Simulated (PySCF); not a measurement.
**[Hf(NC)2]2+ at several levels of theory**

Computed with PySCF 2.14.0 (density fitting, no spin-orbit coupling) at the geometry relaxed with PBE0:

```xyz
5
[Hf(NC)2]2+ (singlet)
Hf    0.0000    0.0000   -0.6554
N     1.4934    0.0000    0.5480
C     2.4145    0.0000    1.3620
N    -1.4934    0.0000    0.5480
C    -2.4145    0.0000    1.3620
```

```csv
level,basis,state,HOMO (eV),gap (eV),charge on Hf1 (e),dipole about the centre of mass (D),largest force component (eV/Å)
PBE0,"Hf def2-SVP with ECP60, N def2-SVP, C def2-SVP",singlet,-19.05,3.42,1.92,3.69,0.00
PBE0,"Hf def2-TZVP with ECP60, N def2-TZVP, C def2-TZVP",singlet,-19.13,3.59,2.09,3.69,0.46
```

Charges are Mulliken's, which hang on the basis. The relaxation used the grid (50, 194), these runs (75, 302) or, all-electron (x2c bases, spin-free X2C Hamiltonian), (99, 590).

**Question.** A further run in the first row's basis gives HOMO (eV) -17.42, gap (eV) 0.82, charge on Hf1 (e) 1.76, dipole about the centre of mass (D) 3.14, largest force component (eV/Å) 1.20. Which level was it?
A. BLYP
B. M06-L

**Answer.** A. The others give HOMO -17.69 eV (M06-L).

In the first row's basis the gap widens with exact exchange: 0.8 to 2.0 eV for BLYP, M06-L (none); 3.4 eV for PBE0 (a fixed share).

Small gap, closed shell not tested for a spin-broken solution: BLYP.

Run times: 4 timed runs behind this (inputs of 5 atoms) needed 3.7 to 9.5 s of wall time each, on 2 threads of Intel Xeon 6975P-C (Granite Rapids). The hosts were shared, so the times are rough.
